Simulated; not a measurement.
`[Cl][SnH]1[CH2]B[O]1` → B• + C• + Cl• + 4 H• + O• + Sn•  (atomization)

Computed with an electronic-structure code on PBE0-D4/def2-TZVP structures; ΔE is electronic, products minus reactants. CCSD(T)/CBS is the MP2 limit (def2-TZVPP, def2-QZVPP) plus CCSD(T) − MP2 in def2-TZVPP, frozen cores. This one scheme is used for every species, atoms too. Functionals use def2-TZVPP. B3LYP here is the variant with VWN-RPA as its local correlation; programs differ in this. HSE06 is defined as in plane-wave codes. No spin–orbit coupling; open shells (•) take unrestricted orbitals. Spin–orbit coupling would lower the free atoms: a little for B, C, Cl, O; strongly for Sn. def2 core potentials past Kr. Bonds to Sn are less sure, by a few kJ/mol each and by 10 to 20 or more in all where they break to atoms, as the def2 sets lack core-valence functions.

`[Cl][SnH]1[CH2]B[O]1`:

```xyz
9

Cl    2.303   -1.456    1.434
Sn    0.498   -0.021    1.159
C    -0.873   -0.502   -0.402
B    -0.118    0.696   -1.160
O     0.878    1.218   -0.413
H     0.338    0.826    2.625
H    -0.714   -1.502   -0.812
H    -1.932   -0.375   -0.177
H    -0.381    1.116   -2.254
```

```json
{"level": "LDA (SPW92)", "ΔE (kJ/mol)": "3736.3", "difference from CCSD(T)/CBS": "479.7"}
{"level": "PBE-D4", "ΔE (kJ/mol)": "3310.3", "difference from CCSD(T)/CBS": "53.7"}
{"level": "revPBE-D4", "ΔE (kJ/mol)": "3215.0", "difference from CCSD(T)/CBS": "-41.6"}
{"level": "r2SCAN-D4", "ΔE (kJ/mol)": "3266.1", "difference from CCSD(T)/CBS": "9.5"}
{"level": "B97M-V", "ΔE (kJ/mol)": "3286.8", "difference from CCSD(T)/CBS": "30.2"}
{"level": "PBE0-D4", "ΔE (kJ/mol)": "3245.6", "difference from CCSD(T)/CBS": "-11.0"}
{"level": "B3LYP-D4", "ΔE (kJ/mol)": "3219.7", "difference from CCSD(T)/CBS": "-36.9"}
{"level": "r2SCANh-D4", "ΔE (kJ/mol)": "3239.5", "difference from CCSD(T)/CBS": "-17.1"}
{"level": "r2SCAN0-D4", "ΔE (kJ/mol)": "3201.9", "difference from CCSD(T)/CBS": "-54.7"}
{"level": "HSE06-D4", "ΔE (kJ/mol)": "3247.6", "difference from CCSD(T)/CBS": "-9.0"}
{"level": "BHLYP-D4", "ΔE (kJ/mol)": "3126.2", "difference from CCSD(T)/CBS": "-130.4"}
{"level": "CAM-B3LYP-D4", "ΔE (kJ/mol)": "3240.0", "difference from CCSD(T)/CBS": "-16.6"}
{"level": "ωB97X-V", "ΔE (kJ/mol)": "3256.5", "difference from CCSD(T)/CBS": "-0.1"}
{"level": "ωB97M-V", "ΔE (kJ/mol)": "3249.9", "difference from CCSD(T)/CBS": "-6.7"}
{"level": "PBE-QIDH", "ΔE (kJ/mol)": "3229.4", "difference from CCSD(T)/CBS": "-27.2"}
{"level": "PBE", "ΔE (kJ/mol)": "3288.1", "difference from CCSD(T)/CBS": "31.5"}
{"level": "revPBE", "ΔE (kJ/mol)": "3155.9", "difference from CCSD(T)/CBS": "-100.7"}
{"level": "r2SCAN", "ΔE (kJ/mol)": "3260.8", "difference from CCSD(T)/CBS": "4.2"}
{"level": "PBE0", "ΔE (kJ/mol)": "3226.6", "difference from CCSD(T)/CBS": "-30.0"}
{"level": "B3LYP", "ΔE (kJ/mol)": "3183.5", "difference from CCSD(T)/CBS": "-73.1"}
{"level": "r2SCANh", "ΔE (kJ/mol)": "3233.8", "difference from CCSD(T)/CBS": "-22.8"}
{"level": "r2SCAN0", "ΔE (kJ/mol)": "3195.6", "difference from CCSD(T)/CBS": "-61.0"}
{"level": "HSE06", "ΔE (kJ/mol)": "3229.7", "difference from CCSD(T)/CBS": "-26.9"}
{"level": "BHLYP", "ΔE (kJ/mol)": "3095.1", "difference from CCSD(T)/CBS": "-161.5"}
{"level": "CAM-B3LYP", "ΔE (kJ/mol)": "3220.4", "difference from CCSD(T)/CBS": "-36.2"}
{"level": "LC-ωPBE", "ΔE (kJ/mol)": "3231.0", "difference from CCSD(T)/CBS": "-25.6"}
{"level": "MP2/def2-SVP", "ΔE (kJ/mol)": "3113.8", "difference from CCSD(T)/CBS": "-142.8"}
{"level": "CCSD/def2-SVP", "ΔE (kJ/mol)": "2997.6", "difference from CCSD(T)/CBS": "-259.0"}
{"level": "CCSD(T)/def2-SVP", "ΔE (kJ/mol)": "3039.4", "difference from CCSD(T)/CBS": "-217.2"}
{"level": "HF/def2-TZVPP", "ΔE (kJ/mol)": "2343.5", "difference from CCSD(T)/CBS": "-913.1"}
{"level": "MP2/def2-TZVPP", "ΔE (kJ/mol)": "3232.5", "difference from CCSD(T)/CBS": "-24.1"}
{"level": "SCS-MP2/def2-TZVPP", "ΔE (kJ/mol)": "3191.4", "difference from CCSD(T)/CBS": "-65.2"}
{"level": "CCSD/def2-TZVPP", "ΔE (kJ/mol)": "3096.0", "difference from CCSD(T)/CBS": "-160.6"}
{"level": "CCSD(T)/def2-TZVPP", "ΔE (kJ/mol)": "3159.0", "difference from CCSD(T)/CBS": "-97.6"}
{"level": "HF/def2-QZVPP", "ΔE (kJ/mol)": "2351.6", "difference from CCSD(T)/CBS": "-905.0"}
{"level": "MP2/def2-QZVPP", "ΔE (kJ/mol)": "3291.4", "difference from CCSD(T)/CBS": "34.8"}
{"level": "SCS-MP2/def2-QZVPP", "ΔE (kJ/mol)": "3256.1", "difference from CCSD(T)/CBS": "-0.5"}
{"level": "HF/CBS(def2)", "ΔE (kJ/mol)": "2352.8", "difference from CCSD(T)/CBS": "-903.8"}
{"level": "MP2/CBS(def2)", "ΔE (kJ/mol)": "3330.1", "difference from CCSD(T)/CBS": "73.5"}
{"level": "CCSD/CBS(def2)", "ΔE (kJ/mol)": "3193.5", "difference from CCSD(T)/CBS": "-63.1"}
{"level": "CCSD(T)/CBS", "ΔE (kJ/mol)": "3256.6", "difference from CCSD(T)/CBS": "0"}
```

Largest T1 diagnostic among the species: 0.014.

The D4 term adds +36.2 kJ/mol with B3LYP and +19.0 kJ/mol with PBE0; it sums over pairs of atoms, weighted by their polarisabilities, and B3LYP, whose exchange is more repulsive, gets the larger term. Leaving LDA and LC-ωPBE aside and taking each functional with its dispersion term where it has one, the values spread over 184.2 kJ/mol, from BHLYP-D4 to PBE-D4. LDA lies +448.2 kJ/mol from PBE without D4, its usual overbinding.

For atomizations the MP2-based limit and the directly extrapolated one differ by several kJ/mol either way, and by 10 to 25 for some Ge, Se and Sn compounds, so smaller differences from it don't rank the levels.

Wall times of runs on species here (9 atoms): revPBE-D4/def2-TZVPP single point, 2.9 s; PBE0-D4/def2-TZVPP single point, 4.9 s; r2SCAN0-D4/def2-TZVPP single point, 7 s; CCSD(T)/def2-SVP single point, 9 s; MP2/def2-QZVPP single point, 27 s; PBE0-D4/def2-TZVP vibrational analysis, 4.1 min. They ran on 4 threads (processor not recorded). The program was a development build.
